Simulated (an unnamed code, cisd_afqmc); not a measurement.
System: HTe, charge 1, singlet. This is an excited state: the ground state is a triplet, for which no result is given here. HTe+ (parent SMILES [TeH], singlet).
B3LYP-D3(BJ)/def2-TZVP minimum from the unnamed code:
```xyz
2

Te     0.0000     0.0000    -0.0316
H      0.0000     0.0000     1.6418
```
Charge +1, spin multiplicity 1.

Total energies in def2-TZVPP, 6 correlated electrons, 9 frozen orbitals. UHF or UKS for unpaired electrons; spin-orbit terms are left out. Correlated methods leave the cores frozen (noble-gas shells, and filled d and f shells in the p block). Past Kr the def2 sets carry scalar-relativistic core potentials. The Monte Carlo rows (phaseless AFQMC, CISD trial, step 0.005/hartree) carry one-sigma bars that omit the constraint's bias. Outlying blocks are dropped, and bars are widened where a walk drifts. Over all cases where full CI ran beside it in this data, AFQMC minus full CI had a median of +0.1 mEh and passed +0.4 mEh in a tenth of the cases. Spin-orbit terms, left out, reach several kcal/mol for Br and I, and more for heavier atoms. The restricted determinant of HTe+ (parent SMILES [TeH], singlet) is unstable towards broken spin symmetry in at least one set run. Two determinants, each with one of the two π orbitals doubly filled, weigh about equally in this singlet (the largest double amplitude in CCSDTQ is 0.92). Methods built on one determinant are strained here, and the coupled-cluster equations may have other solutions, so CCSDTQ is a level to compare with, not an exact result.

The bar of a AFQMC/CISD walk is widened, since its error had not levelled off in the blocking analysis, or few joins of blocks were possible.

```csv
method,program,energy (Eh),minus CCSDTQ (mEh)
HF,unnamed code,-267.21235,145.95
MP2,unnamed code,-267.31524,43.06
CCSD,unnamed code,-267.34484,13.46
CCSD(T),unnamed code,-267.35206,6.24
CCSDT(Q),unnamed code,-267.35849,-0.19
CCSDTQ,unnamed code,-267.35830,0.00
AFQMC/CISD,cisd_afqmc,-267.3533 ± 0.0006,5.0 ± 0.6
```

Rough core times of the unnamed code's runs on a shared machine: CCSD(T) under 20 s, CCSDT(Q) 20 s, CCSDTQ 6 min.
